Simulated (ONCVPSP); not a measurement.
# Configuration tests for Al (Z = 13) (ONCV)

| Item | Value |
| --- | --- |
| Element | aluminium |
| Generator | ONCVPSP 4.0.1 |
| Type | optimised norm-conserving Vanderbilt (ONCV) |
| Functional | PBE |
| Relativity | scalar-relativistic |
| Frozen core | [Ne] |
| Valence charge | 3 |
| Reference configuration | 3s2 3p1 |
| Partial waves | 3s: rc 1.90 bohr, ncon 4, nbas 7, qcut 3.3 1/bohr, 2 projectors, debl 3.3 Ha; 3p: rc 2.05 bohr, ncon 4, nbas 7, qcut 3.8 1/bohr, 2 projectors, debl 3.3 Ha; d scattering state at 0.11 Ha: rc 2.05 bohr, ncon 5, nbas 9, qcut 4 1/bohr, 2 projectors, debl 0.7 Ha |
| Local potential | polynomial inside 1.60 bohr (lpopt 5, dvloc0 6 Ha) |
| Core correction | polynomial model core, fcfact 0.4 |

Energies are relative to the spin-unpolarised reference configuration 3s2 3p1; without spin polarisation the order of configurations can differ from experiment.

```csv
valence configuration,charge,ΔE all-electron (eV),error AE − PS (meV)
3s2 3p0,+1,5.761,+0.6
3s1 3p0,+2,24.987,+17
3s2 3p0.5,+0.5,2.086,0.0
3s1 3p2,0,5.139,-0.2
```

Levels in the configuration 3s1 3p0:

| level | all-electron (eV) | pseudo (eV) |
| --- | --- | --- |
| 3s | -23.748 | -23.713 |

Time and hardware: the ONCVPSP run behind this needed 3 s on one thread (processor not recorded).
